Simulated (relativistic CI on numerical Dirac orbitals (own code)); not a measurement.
Radial Dirac CI calculation of Ge VI.

Command:

```sh
python run_levels.py task.json out
```

Input:

```
atom Ge  Z=32  charge=5  electrons=27
nucleus A=74  rms_radius_fm=4.0742
hamiltonian dirac-coulomb  breit=on  qed=on  c_scale=10
orbitals kli  potential=per-configuration
slater_scale 1
correlation none
mixing on
grid step=0.0125 r_max=24.8
scf mixing=0.05 start=green max_iterations=30 tolerance=2e-08 node_fill=0.05
configurations
  [Ar] 3d9
  [Ar] 3d8 4s
end
```

Output:

```
SCF 1: [Ar] 3d9
 iter      energy (Ha)   residual   last orbital (Ha)
    1     -2043.358743   2.78e+00    -10.67009
    2     -2046.753286   2.59e+00    -10.11137
    3     -2067.308520   4.56e-01     -4.12288
    4     -2068.593704   1.60e-01     -4.76412
    5     -2068.048199   3.63e-01     -4.94648
    6     -2068.671945   3.81e-02     -4.48606
    7     -2068.667982   4.81e-02     -4.49397
    8     -2068.674063   3.02e-03     -4.40663
    9     -2068.674190   1.56e-03     -4.40853
   10     -2068.674298   2.79e-04     -4.40870
   11     -2068.674317   4.37e-05     -4.40917
   12     -2068.674316   2.27e-05     -4.40913
   13     -2068.674315   6.94e-07     -4.40909
   14     -2068.674315   1.62e-07     -4.40909
   15     -2068.674315   3.12e-08     -4.40909
   16     -2068.674315   3.87e-10     -4.40909
SCF 2: [Ar] 3d8 4s
 iter      energy (Ha)   residual   last orbital (Ha)
    1     -2045.562079   2.68e+00     -4.49161
    2     -2048.450257   2.50e+00     -4.35005
    3     -2066.224228   3.78e-01     -2.90013
    4     -2067.103042   1.60e-01     -3.03319
    5     -2067.051247   1.98e-01     -2.88057
    6     -2067.171505   4.28e-02     -2.81951
    7     -2067.172430   3.72e-02     -2.81673
    8     -2067.174285   2.58e-03     -2.79402
    9     -2067.174299   2.38e-03     -2.79405
   10     -2067.174454   1.57e-04     -2.79445
   11     -2067.174451   8.67e-05     -2.79443
   12     -2067.174448   2.66e-06     -2.79438
   13     -2067.174448   2.68e-07     -2.79438
   14     -2067.174448   1.04e-07     -2.79438
   15     -2067.174448   2.52e-09     -2.79438
orbital energies (Ha): 2s -52.4965  2p1/2 -47.0984  2p3/2 -47.0871  3s -9.3646  3p1/2 -7.5616  3p3/2 -7.5600  3d3/2 -4.4093  3d5/2 -4.4091
configuration averages (Ha): Dirac-Coulomb, Breit, QED
  3d9                          -2068.674315    0.009344    0.479568
  3d8 4s                       -2067.174448    0.009353    0.480288
levels: no., configuration, term, J, E (cm-1), weight
   1 3d9                    2D   5/2              0.0  1.00
   2 3d9                    2D   3/2             47.2  1.00
   3 3d8 4s                 4F   9/2         308179.6  1.00
   4 3d8 4s                 4F   7/2         308210.1  1.00
   5 3d8 4s                 4F   5/2         308233.7  1.00
   6 3d8 4s                 4F   3/2         308250.5  1.00
   7 3d8 4s                 2F   7/2         316844.6  1.00
   8 3d8 4s                 2F   5/2         316891.6  1.00
   9 3d8 4s                 2D   5/2         335567.7  1.00
  10 3d8 4s                 2D   3/2         335568.2  1.00
  11 3d8 4s                 4P   5/2         337452.2  1.00
  12 3d8 4s                 4P   3/2         337470.0  1.00
  13 3d8 4s                 4P   1/2         337480.3  1.00
  14 3d8 4s                 2P   3/2         346110.2  1.00
lowest total energy -2068.185582 Ha
end: converged
```

Against the reference input this run has: SCF mixing 0.05, iteration limit 30, speed of light × 10. The reference run ends at -2089.002701 Ha with Breit and QED terms. With a changed speed of light or nuclear radius the levels are not those of the real ion, and the QED model is not rescaled.
